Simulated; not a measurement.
Species: Cf II. Configuration: [Rn] 5f10 7s1. All-electron calculation, scalar-relativistic Kohn-Sham, BLYP, spin-unpolarised, spherical densities, finite nucleus; Fermi nuclear charge, rms radius 5.84 fm (estimated from 0.836 A^(1/3) + 0.57 fm). Program: a radial shooting solver on a logarithmic mesh with Libxc functionals.

Normalised radial functions P(r) = r R(r), r in bohr:

r              5p       5f       7s
0.001328   0.0113   0.0000   0.0311
0.002146   0.0238   0.0000   0.0390
0.00344    0.0489   0.0000   0.0451
0.005559   0.0990   0.0000   0.0447
0.008984   0.1888   0.0001   0.0300
0.0144     0.3192   0.0007  -0.0049
0.02328    0.4378   0.0037  -0.0518
0.03762    0.3540   0.0176  -0.0636
0.06031   -0.1246   0.0687   0.0131
0.09746   -0.6108   0.2126   0.0952
0.1563    -0.0055   0.4389  -0.0267
0.2525     0.8721   0.4660  -0.1158
0.4081    -0.4268  -0.0996   0.1492
0.6542    -1.4776  -0.8377   0.0232
1.057     -0.5777  -0.9305  -0.2916
1.709     -0.0476  -0.5374   0.1201
2.739     -0.0006  -0.2059   0.5888
4.427     0.0000  -0.0498   0.4563
7.097     0.0000  -0.0058   0.1151
11.47     0.0000  -0.0002   0.0062

5p: eigenvalue -268.67 eV, 3 radial nodes at r = 0.0548, 0.157, 0.368 bohr, <r> = 0.667 bohr, 90 % of the charge inside 0.947 bohr. 5f: eigenvalue -10.510 eV, 1 radial node at r = 0.384 bohr, <r> = 1.20 bohr, 90 % of the charge inside 1.95 bohr. 7s: eigenvalue -9.403 eV, 6 radial nodes at r = 0.0137, 0.0570, 0.147, 0.320, 0.671, 1.56 bohr, <r> = 3.58 bohr, 90 % of the charge inside 5.19 bohr.

The calculation behind this took 0.24 s (wall time) on one thread (processor not recorded).
